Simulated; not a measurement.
A set of 12 reactions (isomerisation), with CCSD(T)/CBS values in kJ/mol:

```
                                            reaction      ΔE
    `Cl[SiH2]O[SiH](Cl)Cl` → `[SiH3]O[Si](Cl)(Cl)Cl`    13.4
                       `FC[SiH2]CS` → `CC(F)S[SiH3]`   -61.2
`[SiH3][CH2][AlH][CH2]Cl` → `C[SiH2][Al]([CH3])[Cl]`  -221.8
                             `N=COCF` → `N/C(O)=C\F`     0.8
 `N[SiH2][Si](N)(Cl)Cl` → `N[Si@@H](Cl)[Si@@H](N)Cl`   -15.4
                        `CC1(O)NCS1` → `CC(N)(O)C=S`   -16.2
                            `C=C=C(F)CN` → `CNC#CCF`    21.6
                               `C=C(C)CO` → `C=CCCO`    12.0
                           `COB[SiH3]` → `BO[SiH2]C`  -201.6
                     `[SiH3]C1=CN1` → `C=C1N[SiH2]1`  -172.8
                       `NC[SiH](O)O` → `CO[SiH](N)O`   -60.0
    `C=[CH][Ga]([NH2])[SiH3]` → `C[N]1C[SiH2][GaH]1`    55.4
```

Gas-phase electronic energies from the program, PBE0-D4/def2-TZVP geometries. CCSD(T)/CBS adds triple-zeta CCSD(T) − MP2 to the extrapolated MP2 energy (def2 sets, frozen cores). DFT in def2-TZVPP. B3LYP here is the variant with VWN-RPA as its local correlation; programs differ in this. For Ga outer-core shells are correlated without core-valence functions, which leaves a few kJ/mol of doubt a bond. Scalar relativity is left out up to krypton. Each species was taken in one conformer, which may not be the lowest. Close contacts that the SMILES don't draw, and that count in the energies: Cl···Al 2.48 Å in `[SiH3][CH2][AlH][CH2]Cl`.

Question: Give the mean, mean absolute and largest difference (level minus CCSD(T)/CBS, kJ/mol) for: PBE-D4, B2PLYP, PBE, r2SCAN, PBE0, B3LYP, HF/def2-TZVPP, MP2/def2-TZVPP, SCS-MP2/def2-TZVPP, HF/def2-QZVPP, MP2/def2-QZVPP, SCS-MP2/def2-QZVPP, HF/CBS(def2), CCSD/CBS(def2). (Estimate.)

Answer: the program gave:
```
             level  mean  mean absolute  largest
            PBE-D4   0.6            7.9     27.1
            B2PLYP  -1.5            3.3    -10.5
               PBE   0.8            7.8     28.5
            r2SCAN  -2.0            4.4    -15.3
              PBE0  -1.0            7.8    -22.1
             B3LYP  -0.7            4.2      9.6
     HF/def2-TZVPP  -1.1            9.8     28.9
    MP2/def2-TZVPP  -2.6            4.5    -14.8
SCS-MP2/def2-TZVPP  -0.3            4.2    -13.1
     HF/def2-QZVPP  -1.2            9.9     29.0
    MP2/def2-QZVPP  -3.2            4.4    -14.9
SCS-MP2/def2-QZVPP  -0.9            3.8    -13.1
      HF/CBS(def2)  -1.2            9.9     29.0
    CCSD/CBS(def2)  -0.4            2.1      4.7
```

The largest T1 diagnostic in the set is 0.017, for `C[N]1C[SiH2][GaH]1` (customary mark 0.02).

CCSD(T)/CBS is a level of theory with its own doubt, and the functionals carry their triple-zeta basis error, so these figures describe this set and don't rank the functionals.

Wall-clock times of runs on species here (9 to 13 atoms): PBE-D4/def2-TZVPP single point (24 runs), 1.3 to 9.5 s each on 2 to 4 threads, plus one NVIDIA H100 GPU for 8 of the runs; PBE0-D4/def2-TZVPP single point (24 runs), 1.4 to 6.5 s each on 2 to 4 threads, plus one NVIDIA H100 GPU for 8 of the runs; MP2/def2-QZVPP single point (24 runs), 3.2 to 52 s each on 2 to 4 threads, plus one NVIDIA H100 GPU for 8 of the runs; PBE0-D4/def2-TZVP relaxation (24 runs), 8 s to 2.1 min each on 2 to 4 threads, plus one NVIDIA H100 GPU for 8 of the runs; CCSD(T)/def2-TZVPP single point (24 runs), 3.5 s to 5.4 min each on 2 to 4 threads, plus one NVIDIA H100 GPU for 8 of the runs; PBE0-D4/def2-TZVP vibrational analysis (7 runs), 63 s to 2.9 min each on 2 to 4 threads. They ran on various AMD EPYC, Arm Neoverse and Intel Xeon processors. The hosts and some GPUs were shared with other jobs. The program was a development build.
